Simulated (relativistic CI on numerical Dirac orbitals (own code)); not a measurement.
Line list: Forbidden lines, Cm XLVII

These numbers are calculated, not measured: Dirac-Coulomb-Breit CI, orbitals from a KLI potential per configuration, model QED (radiative potential, 1s self-energy scaled to tabulated hydrogen-like ionisation energies), unscaled Slater integrals (own radial code, finite nucleus).

CI space (outside the closed core [Ar] 3d10): 4s²4p⁶4d¹⁰4f⁴, 4s²4p⁶4d¹⁰4f³5s, 4s²4p⁵4d¹⁰4f⁵, 4s²4p⁶4d¹⁰4f²5s², 4s4p⁶4d¹⁰4f⁵, 4s²4p⁶4d¹⁰4f²5s5p, 4s²4p⁶4d¹⁰4f³5d, 4s²4p⁶4d¹⁰4f²5p², 4s²4p⁶4d⁹4f³5s², 4s²4p⁶4d¹⁰4f³6s. Levels of other configurations are missing.

```
λ vac (nm)                   Lower                   Upper  Type   A (s⁻¹)  E lower (cm⁻¹)  E upper (cm⁻¹)
    34.048   4s²4p⁶4d¹⁰4f⁴ ⁵I4 [1]  4s²4p⁶4d¹⁰4f⁴ ⁵G5 [22]    M1  2.00e+03               0          293704
    36.700   4s²4p⁶4d¹⁰4f⁴ ⁵I4 [1]  4s²4p⁶4d¹⁰4f⁴ ⁵G4 [18]    M1  2.41e+03               0          272482
    40.691   4s²4p⁶4d¹⁰4f⁴ ³F2 [2]  4s²4p⁶4d¹⁰4f⁴ ⁵D2 [23]    M1  5.15e+03           51616          297372
    42.131   4s²4p⁶4d¹⁰4f⁴ ⁵I4 [1]  4s²4p⁶4d¹⁰4f⁴ ³F4 [15]    M1  3.18e+03               0          237357
    47.805   4s²4p⁶4d¹⁰4f⁴ ³F2 [2]  4s²4p⁶4d¹⁰4f⁴ ⁵D1 [17]    M1  3.79e+03           51616          260798
    48.055   4s²4p⁶4d¹⁰4f⁴ ⁵I4 [1]  4s²4p⁶4d¹⁰4f⁴ ³G5 [14]    M1  5.38e+03               0          208096
    53.707   4s²4p⁶4d¹⁰4f⁴ ⁵I5 [3]  4s²4p⁶4d¹⁰4f⁴ ³H4 [25]    M1  2.47e+04          114656          300851
    55.504   4s²4p⁶4d¹⁰4f⁴ ⁵I4 [1]  4s²4p⁶4d¹⁰4f⁴ ⁵G3 [12]    M1  4.28e+03               0          180168
    55.851   4s²4p⁶4d¹⁰4f⁴ ⁵I5 [3]  4s²4p⁶4d¹⁰4f⁴ ⁵G5 [22]    M1  3.89e+03          114656          293704
    58.776   4s²4p⁶4d¹⁰4f⁴ ⁵I4 [1]   4s²4p⁶4d¹⁰4f⁴ ³G3 [9]    M1  1.71e+04               0          170137
    59.123   4s²4p⁶4d¹⁰4f⁴ ⁵I5 [3]  4s²4p⁶4d¹⁰4f⁴ ³H6 [20]    M1  2.39e+03          114656          283794
    64.675   4s²4p⁶4d¹⁰4f⁴ ⁵I4 [4]  4s²4p⁶4d¹⁰4f⁴ ³H4 [25]    M1  7.08e+04          146232          300851
    67.810   4s²4p⁶4d¹⁰4f⁴ ⁵I4 [4]  4s²4p⁶4d¹⁰4f⁴ ⁵G5 [22]    M1  6.81e+03          146232          293704
    68.384   4s²4p⁶4d¹⁰4f⁴ ⁵I4 [1]   4s²4p⁶4d¹⁰4f⁴ ⁵I4 [4]    M1  5.08e+04               0          146232
    69.172   4s²4p⁶4d¹⁰4f⁴ ⁵I5 [3]  4s²4p⁶4d¹⁰4f⁴ ⁵I6 [16]    M1  1.05e+05          114656          259224
    72.499   4s²4p⁶4d¹⁰4f⁴ ³K6 [6]  4s²4p⁶4d¹⁰4f⁴ ⁵G5 [22]    M1  1.50e+03          155771          293704
    72.802   4s²4p⁶4d¹⁰4f⁴ ³F2 [2]  4s²4p⁶4d¹⁰4f⁴ ³P2 [13]    M1  1.02e+04           51616          188975
    76.503   4s²4p⁶4d¹⁰4f⁴ ³G3 [9]  4s²4p⁶4d¹⁰4f⁴ ³H4 [25]    M1  2.61e+04          170137          300851
    77.789   4s²4p⁶4d¹⁰4f⁴ ³F2 [2]  4s²4p⁶4d¹⁰4f⁴ ⁵G3 [12]    M1  5.73e+04           51616          180168
    78.111   4s²4p⁶4d¹⁰4f⁴ ³K6 [6]  4s²4p⁶4d¹⁰4f⁴ ³H6 [20]    M1  2.07e+03          155771          283794
    78.594   4s²4p⁶4d¹⁰4f⁴ ³G3 [9]  4s²4p⁶4d¹⁰4f⁴ ⁵D2 [23]    M1  3.78e+03          170137          297372
    79.052   4s²4p⁶4d¹⁰4f⁴ ³K7 [8]  4s²4p⁶4d¹⁰4f⁴ ³M8 [21]    M1  1.68e+04          165791          292290
    79.072  4s²4p⁶4d¹⁰4f⁴ ⁵G2 [11]  4s²4p⁶4d¹⁰4f⁴ ⁵D3 [24]    M1  1.10e+04          173730          300198
    79.208   4s²4p⁶4d¹⁰4f⁴ ⁵I4 [4]  4s²4p⁶4d¹⁰4f⁴ ⁵G4 [18]    M1  3.52e+03          146232          272482
    80.180   4s²4p⁶4d¹⁰4f⁴ ³K6 [6]  4s²4p⁶4d¹⁰4f⁴ ⁵I7 [19]    M1  3.89e+04          155771          280490
    80.879  4s²4p⁶4d¹⁰4f⁴ ⁵G2 [11]  4s²4p⁶4d¹⁰4f⁴ ⁵D2 [23]    M1  4.26e+03          173730          297372
    81.890   4s²4p⁶4d¹⁰4f⁴ ³F2 [2]  4s²4p⁶4d¹⁰4f⁴ ⁵G2 [11]    M1  2.49e+04           51616          173730
    82.862  4s²4p⁶4d¹⁰4f⁴ ⁵G3 [12]  4s²4p⁶4d¹⁰4f⁴ ³H4 [25]    M1  3.89e+03          180168          300851
    83.286  4s²4p⁶4d¹⁰4f⁴ ³M8 [10]  4s²4p⁶4d¹⁰4f⁴ ³M8 [21]    M1  3.60e+04          172222          292290
    83.312  4s²4p⁶4d¹⁰4f⁴ ⁵G3 [12]  4s²4p⁶4d¹⁰4f⁴ ⁵D3 [24]    M1  4.33e+03          180168          300198
    84.373   4s²4p⁶4d¹⁰4f⁴ ³F2 [2]   4s²4p⁶4d¹⁰4f⁴ ³G3 [9]    M1  3.50e+03           51616          170137
    84.744   4s²4p⁶4d¹⁰4f⁴ ³K7 [8]  4s²4p⁶4d¹⁰4f⁴ ³H6 [20]    M1  1.04e+03          165791          283794
    87.185   4s²4p⁶4d¹⁰4f⁴ ³K7 [8]  4s²4p⁶4d¹⁰4f⁴ ⁵I7 [19]    M1  2.23e+04          165791          280490
    87.218   4s²4p⁶4d¹⁰4f⁴ ⁵I4 [1]   4s²4p⁶4d¹⁰4f⁴ ⁵I5 [3]    M1  5.83e+04               0          114656
    92.253  4s²4p⁶4d¹⁰4f⁴ ³P2 [13]  4s²4p⁶4d¹⁰4f⁴ ⁵D2 [23]    M1  9.40e+03          188975          297372
    95.176   4s²4p⁶4d¹⁰4f⁴ ³P0 [5]  4s²4p⁶4d¹⁰4f⁴ ⁵D1 [17]    M1  3.19e+04          155729          260798
    95.519   4s²4p⁶4d¹⁰4f⁴ ³F2 [2]   4s²4p⁶4d¹⁰4f⁴ ⁵F1 [7]    M1  2.49e+04           51616          156306
    96.662   4s²4p⁶4d¹⁰4f⁴ ³K6 [6]  4s²4p⁶4d¹⁰4f⁴ ⁵I6 [16]    M1  9.15e+03          155771          259224
    107.02   4s²4p⁶4d¹⁰4f⁴ ⁵I5 [3]  4s²4p⁶4d¹⁰4f⁴ ³G5 [14]    M1  1.37e+03          114656          208096
    108.33  4s²4p⁶4d¹⁰4f⁴ ⁵G3 [12]  4s²4p⁶4d¹⁰4f⁴ ⁵G4 [18]    M1  1.04e+04          180168          272482
    109.74   4s²4p⁶4d¹⁰4f⁴ ⁵I4 [4]  4s²4p⁶4d¹⁰4f⁴ ³F4 [15]    M1  8.31e+02          146232          237357
    161.65   4s²4p⁶4d¹⁰4f⁴ ⁵I4 [4]  4s²4p⁶4d¹⁰4f⁴ ³G5 [14]    M1  1.84e+03          146232          208096
    174.86  4s²4p⁶4d¹⁰4f⁴ ⁵G3 [12]  4s²4p⁶4d¹⁰4f⁴ ³F4 [15]    M1  2.54e+03          180168          237357
    177.47  4s²4p⁶4d¹⁰4f⁴ ³F4 [15]  4s²4p⁶4d¹⁰4f⁴ ⁵G5 [22]    M1  2.12e+03          237357          293704
    243.22   4s²4p⁶4d¹⁰4f⁴ ⁵I5 [3]   4s²4p⁶4d¹⁰4f⁴ ³K6 [6]    M1  1.82e+03          114656          155771
```

Terms are leading LS components. Brackets give the number of a level in order of energy, since labels repeat. The list gives strong lines, with weight on those to low levels, among the lowest 200 of 2929 levels, so that lines to higher ones, which can be the strongest, are missing. Levels whose partners in the same complex of configurations lie outside the list can be far off, and so can their lines. Rates are taken at the computed energies, electric ones in the length gauge.

At this charge energies of transitions that change n are usually good to better than 1 %, and those within a shell (Δn = 0) to a few per cent.

LS names give the leading component of a level, which can be under half, so a name can repeat, a term be missing and a line seem to break the LS rules.

The calculation behind this took 1.4 s of wall time on one thread (processor not recorded).
